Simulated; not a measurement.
Reactions of CH6O2SSi (`OC[SiH](O)S`).

Calculated with an electronic-structure code (gas phase, PBE0-D4/def2-TZVP geometries, no zero-point term in ΔE). CCSD(T)/CBS is the MP2 limit (def2-TZVPP, def2-QZVPP) plus CCSD(T) − MP2 in def2-TZVPP, frozen cores. This one scheme is used for every species, atoms too. Functionals use def2-TZVPP. B3LYP here is the variant with VWN-RPA as its local correlation; programs differ in this. Open shells (•) are unrestricted, without spin–orbit coupling. Spin–orbit coupling would lower the free atoms: a little for C, O, S, Si. One conformer a species, not always the lowest.

```csv
reaction,ωB97X-V (kcal/mol),CCSD/CBS(def2) (kcal/mol),MP2/CBS(def2) (kcal/mol),B3LYP-D4 (kcal/mol)
`OC[SiH](O)S` → C• + 6 H• + 2 O• + S• + Si•,948.3,932.9,965.8,940.1
`OC[SiH](O)S` + H–F → `O[SiH](F)S` + CH₃OH,-38.7,-39.2,-37.8,-38.8
`OC[SiH](O)S` + H–F → `OC[SiH](O)F` + H₂S,-21.6,-21.5,-18.9,-21.5
`OC[SiH](O)S` + HCl → `O[SiH](S)Cl` + CH₃OH,-26.8,-27.7,-28.5,-26.9
`OC[SiH](O)S` → `[CH2]` (triplet) + `O[SiH](O)S`,66.5,58.9,63.5,62.1
`OC[SiH](O)S` + H₂ → `O[SiH2]S` + CH₃OH,-6.7,-8.1,-5.5,-6.5
`OC[SiH](O)S` + H₂ → `OC[SiH2]O` + H₂S,12.8,12.0,15.8,13.1
`OC[SiH](O)S` + SiH₄ → `OC[SiH](O)[SiH3]` + H₂S,19.3,19.6,22.1,19.1
`OC[SiH](O)S` → CH₃OH + `O[Si]S`,34.9,31.9,35.5,29.5
`OC[SiH](O)S` + H₂ → `OC[SiH2]S` + H₂O,19.6,18.4,20.7,20.2
```

(1) Give the CCSD(T)/CBS values in the same order. (Best estimate.)

Largest T1 diagnostic: 0.015, for `O[Si]S`.

Results:

(1) The calculation gave: 948.0, -38.0, -20.3, -27.1, 62.1, -6.6, 13.5, 19.6, 32.3, 19.3 kcal/mol.

Wall-clock times of runs on species here (2 to 13 atoms): PBE0-D4/def2-TZVPP single point (18 runs), 0.05 to 5.5 s each; PBE0-D4/def2-TZVP vibrational analysis (16 runs), 0.15 s to 2.7 min each. They ran on 2 to 4 threads of various AMD EPYC and Arm Neoverse processors (where recorded). Some hosts were shared with other jobs. The program was a development build.
